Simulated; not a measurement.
Consider the substitution at a C–O bond: `OC(=S)[O][GeH3]` + silanol → `OC(=S)O[SiH3]` + `[OH][GeH3]`.

Computed with an electronic-structure code on PBE0-D4/def2-TZVP structures; ΔE is electronic, products minus reactants. CCSD(T)/CBS adds triple-zeta CCSD(T) − MP2 to the extrapolated MP2 energy (def2 sets, frozen cores). Functionals use def2-TZVPP. For Ge outer-core shells are correlated without core-valence functions, which leaves a few kJ/mol of doubt a bond. Scalar relativity is left out up to krypton. One conformer a species, not always the lowest.

```csv
species,r2SCAN-D4 energy (Eh)
`OC(=S)[O][GeH3]`,-2666.13954
`O[SiH3]`,-367.13151
`OC(=S)O[SiH3]`,-878.64272
`[OH][GeH3]`,-2154.62711
```

Question: Work out ΔE.

Answer: ΔE = (-878.64272) + (-2154.62711) − (-2666.13954) − (-367.13151) = 0.00122 Eh = +0.03 eV. CCSD(T)/CBS gives +0.04 eV.

Largest T1 diagnostic among the species: 0.016.

In def2-TZVPP, CCSD(T) changes the Hartree–Fock value by −0.06 eV (the triples alone add −0.01 eV) and MP2 changes it by −0.06 eV.

Wall-clock times of runs on species here: CCSD(T)/def2-TZVPP single point (4 runs), 2.5 s to 3.4 min each. They ran on 2 to 4 threads of Arm Neoverse V1 or Intel Xeon 6975P-C (where recorded). Some shared hosts; development build.
